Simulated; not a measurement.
Reactions of `C[SiH2][CH2][GeH3]`.

Gas-phase electronic energies from the program, PBE0-D4/def2-TZVP geometries. CCSD(T)/CBS is the MP2 limit (def2-TZVPP, def2-QZVPP) plus CCSD(T) − MP2 in def2-TZVPP, frozen cores. This one scheme is used for every species. DFT in def2-TZVPP. B3LYP here is the variant with VWN-RPA as its local correlation; programs differ in this. def2 core potentials past Kr. For Br, Ge, Sn, Te outer-core shells are correlated without core-valence functions, which leaves a few kJ/mol of doubt a bond. Scalar relativity is left out up to krypton. One conformer a species, not always the lowest.

```tsv
reaction	B3LYP-D4 (eV)	B2PLYP (eV)	PBE-D4 (eV)
`C[SiH2][CH2][GeH3]` + HBr → `[GeH3][Br]` + `C[SiH2]C`	-0.96	-0.99	-0.92
`C[SiH2][CH2][GeH3]` → `C[SiH2][GeH2][CH3]`	-0.14	-0.13	-0.21
`C[SiH2][CH2][GeH3]` + CH₃OH → `C[O][GeH3]` + `C[SiH2]C`	-0.37	-0.40	-0.29
`C[SiH2][CH2][GeH3]` + BH₃ → `B[SiH2][CH2][GeH3]` + CH₄	0.13	0.14	0.02
`C[SiH2][CH2][GeH3]` + H₂O → `O[SiH2][CH2][GeH3]` + CH₄	-1.04	-1.08	-0.92
`C[SiH2][CH2][GeH3]` + `C#C` → `C#CC[SiH2]C` + GeH₄	0.01	0.04	-0.02
`C[SiH2][CH2][GeH3]` + `O[SiH2]S` → `O[SiH2][S][GeH3]` + `C[SiH2]C`	-0.61	-0.60	-0.61
`C[SiH2][CH2][GeH3]` + H₂Te → `C[SiH2][TeH]` + `[CH3][GeH3]`	-0.62	-0.64	-0.66
`C[SiH2][CH2][GeH3]` + HCl → `C[SiH2]Cl` + `[CH3][GeH3]`	-1.04	-1.09	-0.99
`C[SiH2][CH2][GeH3]` + `[F][SnH2][SH]` → `C[SiH2][SnH2][SH]` + `F[CH2][GeH3]`	1.42	1.50	1.34
```

Problem. Give the CCSD(T)/CBS values in the same order. (Estimate.)

Solution. The program gave: -0.87, -0.10, -0.28, 0.15, -0.98, 0.15, -0.56, -0.63, -1.00, 1.55 eV.

Largest T1 diagnostic: 0.013, for `[F][SnH2][SH]`.

Wall-clock times of runs on species here (2 to 14 atoms): PBE-D4/def2-TZVPP single point (25 runs), 0.25 to 5 s each on 2 to 4 threads, plus one NVIDIA H100 GPU for 2 of the runs; PBE0-D4/def2-TZVP vibrational analysis (19 runs), 0.8 s to 4.9 min each on 2 to 4 threads. They ran on various AMD EPYC and Arm Neoverse processors (where recorded). Some hosts and some GPUs were shared, and the program was a development build.
